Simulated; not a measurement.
Input (B3LYP-D3(BJ)/def2-TZVP):

Input:
```yaml
crystal:
  periodic: [false, false, false]
  atoms:
    - {symbol: Si, position_ang: [-0.85009164, -0.08000934, -0.14333530]}
    - {symbol: Ge, position_ang: [1.36679566, 0.22258371, -0.81642147]}
    - {symbol: H, position_ang: [-1.84549527, 1.00922581, -0.21793499]}
    - {symbol: H, position_ang: [-1.72805553, -1.03274456, 0.57033330]}
    - {symbol: H, position_ang: [1.67825985, -1.13700198, -0.02871163]}
    - {symbol: H, position_ang: [1.32990173, 1.00002421, 0.61094031]}
basis:
  gaussian:
    orbitals: def2-TZVP
hamiltonian:
  xc: b3lyp
  dispersion: d3bj
relax: {f_tol: 0.002, max_steps: 150}
```

Output:

```
Functional definition: B3LYP
integrals: 0.04 GiB planned
826 factors; their error is unknown
mean field: 0.35 GiB planned
mean field evaluation 1: about -64459.8368 eV, gradient 1.9e1 eV
mean field evaluation 2: about -64460.1852 eV, gradient 1.5e1 eV
mean field evaluation 4: about -64460.7226 eV, gradient 1.5e0 eV
mean field evaluation 8: about -64460.9679 eV, gradient 3.3e-2 eV
mean field -64460.96788549 eV, -2368.8968765786 hartree, gradient 7.2e-5 eV, S^2 0.000000; 0 other end points of the search recorded, 0 dependent functions left out
the calculation of the forces begins
reference -64460.96811398 eV, -2368.8968849751 hartree; 25, 25 occupied and 84, 84 virtual orbitals, 826 factors
relax step   1: F+E_penalty+E_count = -64461.19255176 eV  Δ(F+E_penalty+E_count) = +0.000e0 eV  max|allowed force component| = 6.144e-1 eV/Å  Δτ_max = 0.0000 Å  (26 SCF iters, accepted)
these checks for a lower state are left out or cut short: starts, cluster_reference, orbital_swaps, neighbouring_geometries, increment
integrals: 0.04 GiB planned
826 factors; their error is unknown
mean field: 0.35 GiB planned
mean field evaluation 16: about -64460.7764 eV, gradient 6.7e0 eV
mean field -64461.11914536 eV, -2368.9024352762 hartree, gradient 1.1e-5 eV, S^2 0.000000; 0 other end points of the search recorded, 0 dependent functions left out
the calculation of the forces begins
reference -64461.11937317 eV, -2368.9024436480 hartree; 25, 25 occupied and 84, 84 virtual orbitals, 826 factors
relax step   2: F+E_penalty+E_count = -64461.34455054 eV  Δ(F+E_penalty+E_count) = -1.520e-1 eV  max|allowed force component| = 4.665e-1 eV/Å  Δτ_max = 0.1962 Å  (30 SCF iters, accepted)
these checks for a lower state are left out or cut short: starts, cluster_reference, orbital_swaps, neighbouring_geometries, increment
integrals: 0.04 GiB planned
826 factors; their error is unknown
mean field: 0.35 GiB planned
mean field -64461.15914826 eV, -2368.9039053556 hartree, gradient 8.2e-5 eV, S^2 0.000000; 0 other end points of the search recorded, 0 dependent functions left out
the calculation of the forces begins
reference -64461.15937471 eV, -2368.9039136775 hartree; 25, 25 occupied and 84, 84 virtual orbitals, 826 factors
relax step   3: F+E_penalty+E_count = -64461.38537986 eV  Δ(F+E_penalty+E_count) = -4.083e-2 eV  max|allowed force component| = 2.000e-1 eV/Å  Δτ_max = 0.0547 Å  (27 SCF iters, accepted)
these checks for a lower state are left out or cut short: starts, cluster_reference, orbital_swaps, neighbouring_geometries, increment
integrals: 0.04 GiB planned
826 factors; their error is unknown
mean field: 0.35 GiB planned
mean field evaluation 32: about -64461.2286 eV, gradient 1.5e-3 eV
mean field -64461.22861683 eV, -2368.9064582785 hartree, gradient 6.4e-6 eV, S^2 0.000000; 0 other end points of the search recorded, 0 dependent functions left out
the calculation of the forces begins
reference -64461.22884234 eV, -2368.9064665659 hartree; 25, 25 occupied and 84, 84 virtual orbitals, 826 factors
relax step   4: F+E_penalty+E_count = -64461.45733847 eV  Δ(F+E_penalty+E_count) = -7.196e-2 eV  max|allowed force component| = 5.481e-1 eV/Å  Δτ_max = 0.1959 Å  (29 SCF iters, accepted)
these checks for a lower state are left out or cut short: starts, cluster_reference, orbital_swaps, neighbouring_geometries, increment
integrals: 0.04 GiB planned
826 factors; their error is unknown
mean field: 0.35 GiB planned
mean field -64461.34714317 eV, -2368.9108140411 hartree, gradient 1.5e-5 eV, S^2 0.000000; 0 other end points of the search recorded, 0 dependent functions left out
the calculation of the forces begins
reference -64461.34736796 eV, -2368.9108223019 hartree; 25, 25 occupied and 84, 84 virtual orbitals, 826 factors
relax step   5: F+E_penalty+E_count = -64461.57293348 eV  Δ(F+E_penalty+E_count) = -1.156e-1 eV  max|allowed force component| = 7.795e-1 eV/Å  Δτ_max = 0.1953 Å  (30 SCF iters, accepted)
these checks for a lower state are left out or cut short: starts, cluster_reference, orbital_swaps, neighbouring_geometries, increment
integrals: 0.04 GiB planned
826 factors; their error is unknown
mean field: 0.35 GiB planned
[...]
relax step  20: F+E_penalty+E_count = -64462.06117556 eV  Δ(F+E_penalty+E_count) = +7.272e-3 eV  max|allowed force component| = 3.692e-1 eV/Å  Δτ_max = 0.1273 Å  (29 SCF iters, rejected (line search))
these checks for a lower state are left out or cut short: starts, cluster_reference, orbital_swaps, neighbouring_geometries, increment
integrals: 0.04 GiB planned
826 factors; their error is unknown
mean field: 0.34 GiB planned
mean field -64461.87419741 eV, -2368.9301829271 hartree, gradient 7.3e-5 eV, S^2 0.000000; 0 other end points of the search recorded, 0 dependent functions left out
the calculation of the forces begins
reference -64461.87443454 eV, -2368.9301916414 hartree; 25, 25 occupied and 84, 84 virtual orbitals, 826 factors
relax step  21: F+E_penalty+E_count = -64462.08552305 eV  Δ(F+E_penalty+E_count) = -1.708e-2 eV  max|allowed force component| = 5.487e-2 eV/Å  Δτ_max = 0.0620 Å  (26 SCF iters, accepted)
these checks for a lower state are left out or cut short: starts, cluster_reference, orbital_swaps, neighbouring_geometries, increment
integrals: 0.04 GiB planned
826 factors; their error is unknown
mean field: 0.34 GiB planned
mean field -64461.87592284 eV, -2368.9302463354 hartree, gradient 7.9e-6 eV, S^2 0.000000; 0 other end points of the search recorded, 0 dependent functions left out
the calculation of the forces begins
reference -64461.87615957 eV, -2368.9302550353 hartree; 25, 25 occupied and 84, 84 virtual orbitals, 826 factors
relax step  22: F+E_penalty+E_count = -64462.08747750 eV  Δ(F+E_penalty+E_count) = -1.954e-3 eV  max|allowed force component| = 3.997e-2 eV/Å  Δτ_max = 0.0802 Å  (30 SCF iters, accepted)
these checks for a lower state are left out or cut short: starts, cluster_reference, orbital_swaps, neighbouring_geometries, increment
integrals: 0.04 GiB planned
826 factors; their error is unknown
mean field: 0.34 GiB planned
mean field -64461.87619111 eV, -2368.9302561943 hartree, gradient 5.6e-5 eV, S^2 0.000000; 0 other end points of the search recorded, 0 dependent functions left out
the calculation of the forces begins
reference -64461.87642763 eV, -2368.9302648863 hartree; 25, 25 occupied and 84, 84 virtual orbitals, 826 factors
relax step  23: F+E_penalty+E_count = -64462.08813288 eV  Δ(F+E_penalty+E_count) = -6.554e-4 eV  max|allowed force component| = 3.981e-2 eV/Å  Δτ_max = 0.0337 Å  (25 SCF iters, accepted)
these checks for a lower state are left out or cut short: starts, cluster_reference, orbital_swaps, neighbouring_geometries, increment
integrals: 0.04 GiB planned
826 factors; their error is unknown
mean field: 0.34 GiB planned
mean field -64461.87623576 eV, -2368.9302578352 hartree, gradient 5.0e-5 eV, S^2 0.000000; 0 other end points of the search recorded, 0 dependent functions left out
the calculation of the forces begins
reference -64461.87647222 eV, -2368.9302665247 hartree; 25, 25 occupied and 84, 84 virtual orbitals, 826 factors
relax step  24: F+E_penalty+E_count = -64462.08832944 eV  Δ(F+E_penalty+E_count) = -1.966e-4 eV  max|allowed force component| = 2.344e-2 eV/Å  Δτ_max = 0.0155 Å  (26 SCF iters, accepted)
these checks for a lower state are left out or cut short: starts, cluster_reference, orbital_swaps, neighbouring_geometries, increment
integrals: 0.04 GiB planned
826 factors; their error is unknown
mean field: 0.34 GiB planned
mean field evaluation 160: about -64461.8768 eV, gradient 5.2e-5 eV
mean field -64461.87679574 eV, -2368.9302784142 hartree, gradient 7.6e-5 eV, S^2 0.000000; 0 other end points of the search recorded, 0 dependent functions left out
the calculation of the forces begins
reference -64461.87703210 eV, -2368.9302871001 hartree; 25, 25 occupied and 84, 84 virtual orbitals, 826 factors
relax step  25: F+E_penalty+E_count = -64462.08877776 eV  Δ(F+E_penalty+E_count) = -4.483e-4 eV  max|allowed force component| = 2.039e-2 eV/Å  Δτ_max = 0.0373 Å  (25 SCF iters, accepted)
these checks for a lower state are left out or cut short: starts, cluster_reference, orbital_swaps, neighbouring_geometries, increment
integrals: 0.04 GiB planned
826 factors; their error is unknown
mean field: 0.34 GiB planned
mean field -64461.87699153 eV, -2368.9302856091 hartree, gradient 9.2e-6 eV, S^2 0.000000; 0 other end points of the search recorded, 0 dependent functions left out
the calculation of the forces begins
reference -64461.87722779 eV, -2368.9302942915 hartree; 25, 25 occupied and 84, 84 virtual orbitals, 826 factors
relax step  26: F+E_penalty+E_count = -64462.08897782 eV  Δ(F+E_penalty+E_count) = -2.001e-4 eV  max|allowed force component| = 2.956e-2 eV/Å  Δτ_max = 0.0492 Å  (30 SCF iters, accepted)
these checks for a lower state are left out or cut short: starts, cluster_reference, orbital_swaps, neighbouring_geometries, increment
integrals: 0.04 GiB planned
826 factors; their error is unknown
mean field: 0.34 GiB planned
mean field -64461.87706053 eV, -2368.9302881448 hartree, gradient 4.7e-5 eV, S^2 0.000000; 0 other end points of the search recorded, 0 dependent functions left out
the calculation of the forces begins
reference -64461.87729681 eV, -2368.9302968278 hartree; 25, 25 occupied and 84, 84 virtual orbitals, 826 factors
relax step  27: F+E_penalty+E_count = -64462.08902515 eV  Δ(F+E_penalty+E_count) = -4.733e-5 eV  max|allowed force component| = 1.335e-2 eV/Å  Δτ_max = 0.0014 Å  (21 SCF iters, accepted)
these checks for a lower state are left out or cut short: starts, cluster_reference, orbital_swaps, neighbouring_geometries, increment
integrals: 0.04 GiB planned
826 factors; their error is unknown
mean field: 0.34 GiB planned
mean field -64461.87708950 eV, -2368.9302892096 hartree, gradient 5.2e-5 eV, S^2 0.000000; 0 other end points of the search recorded, 0 dependent functions left out
the calculation of the forces begins
reference -64461.87732574 eV, -2368.9302978910 hartree; 25, 25 occupied and 84, 84 virtual orbitals, 826 factors
relax step  28: F+E_penalty+E_count = -64462.08906251 eV  Δ(F+E_penalty+E_count) = -3.736e-5 eV  max|allowed force component| = 4.197e-3 eV/Å  Δτ_max = 0.0089 Å  (27 SCF iters, accepted)
these checks for a lower state are left out or cut short: starts, cluster_reference, orbital_swaps, neighbouring_geometries, increment
integrals: 0.04 GiB planned
826 factors; their error is unknown
mean field: 0.34 GiB planned
mean field -64461.87710237 eV, -2368.9302896826 hartree, gradient 5.8e-5 eV, S^2 0.000000; 0 other end points of the search recorded, 0 dependent functions left out
the calculation of the forces begins
reference -64461.87733857 eV, -2368.9302983628 hartree; 25, 25 occupied and 84, 84 virtual orbitals, 826 factors
relax step  29: F+E_penalty+E_count = -64462.08908434 eV  Δ(F+E_penalty+E_count) = -2.183e-5 eV  max|allowed force component| = 4.949e-3 eV/Å  Δτ_max = 0.0161 Å  (25 SCF iters, accepted)
these checks for a lower state are left out or cut short: starts, cluster_reference, orbital_swaps, neighbouring_geometries, increment
integrals: 0.04 GiB planned
826 factors; their error is unknown
mean field: 0.34 GiB planned
mean field -64461.87710180 eV, -2368.9302896615 hartree, gradient 5.6e-5 eV, S^2 0.000000; 0 other end points of the search recorded, 0 dependent functions left out
the calculation of the forces begins
reference -64461.87733795 eV, -2368.9302983400 hartree; 25, 25 occupied and 84, 84 virtual orbitals, 826 factors
relax step  30: F+E_penalty+E_count = -64462.08909055 eV  Δ(F+E_penalty+E_count) = -6.208e-6 eV  max|allowed force component| = 5.071e-3 eV/Å  Δτ_max = 0.0118 Å  (26 SCF iters, accepted)
these checks for a lower state are left out or cut short: starts, cluster_reference, orbital_swaps, neighbouring_geometries, increment
integrals: 0.04 GiB planned
826 factors; their error is unknown
mean field: 0.34 GiB planned
mean field evaluation 192: about -64461.8771 eV, gradient 6.6e-6 eV
mean field -64461.87713719 eV, -2368.9302909621 hartree, gradient 6.6e-6 eV, S^2 0.000000; 0 other end points of the search recorded, 0 dependent functions left out
the calculation of the forces begins
reference -64461.87737335 eV, -2368.9302996407 hartree; 25, 25 occupied and 84, 84 virtual orbitals, 826 factors
relax step  31: F+E_penalty+E_count = -64462.08908891 eV  Δ(F+E_penalty+E_count) = +1.632e-6 eV  max|allowed force component| = 5.452e-3 eV/Å  Δτ_max = 0.0055 Å  (24 SCF iters, rejected (line search))
these checks for a lower state are left out or cut short: starts, cluster_reference, orbital_swaps, neighbouring_geometries, increment
integrals: 0.04 GiB planned
826 factors; their error is unknown
mean field: 0.34 GiB planned
mean field -64461.87711937 eV, -2368.9302903074 hartree, gradient 3.6e-5 eV, S^2 0.000000; 0 other end points of the search recorded, 0 dependent functions left out
the calculation of the forces begins
reference -64461.87735553 eV, -2368.9302989860 hartree; 25, 25 occupied and 84, 84 virtual orbitals, 826 factors
relax step  32: F+E_penalty+E_count = -64462.08909336 eV  Δ(F+E_penalty+E_count) = -2.820e-6 eV  max|allowed force component| = 1.916e-3 eV/Å  Δτ_max = 0.0014 Å  (20 SCF iters, accepted)
integrals: 0.04 GiB planned
826 factors; their error is unknown
mean field: 0.34 GiB planned
mean field -64461.87711937 eV, -2368.9302903074 hartree, gradient 3.6e-5 eV, S^2 0.000000; 1 other end points of the search recorded, 0 dependent functions left out
the calculation of the forces begins
reference -64461.87735553 eV, -2368.9302989860 hartree; 25, 25 occupied and 84, 84 virtual orbitals, 826 factors
Total energy: -64462.08932952 eV, -2368.9380888864 hartree
Atom 0 at    -0.531683     0.283307     0.136092 Å, force     0.000851    -0.000291     0.001916 eV/Å
Atom 1 at     1.336132    -0.264862    -1.386125 Å, force    -0.000140    -0.000043     0.000276 eV/Å
Atom 2 at    -1.526286     1.219842    -0.446330 Å, force    -0.000337     0.000293    -0.000171 eV/Å
Atom 3 at    -1.251376    -0.962850     0.517571 Å, force     0.000418     0.000680    -0.000291 eV/Å
Atom 4 at     1.923552    -1.197110    -0.226610 Å, force    -0.000129     0.000115    -0.000095 eV/Å
Atom 5 at     0.000976     0.903752     1.380272 Å, force    -0.000663    -0.000753    -0.001635 eV/Å
Dipole moment:     0.069024    -0.003027    -0.093815 e Å
```
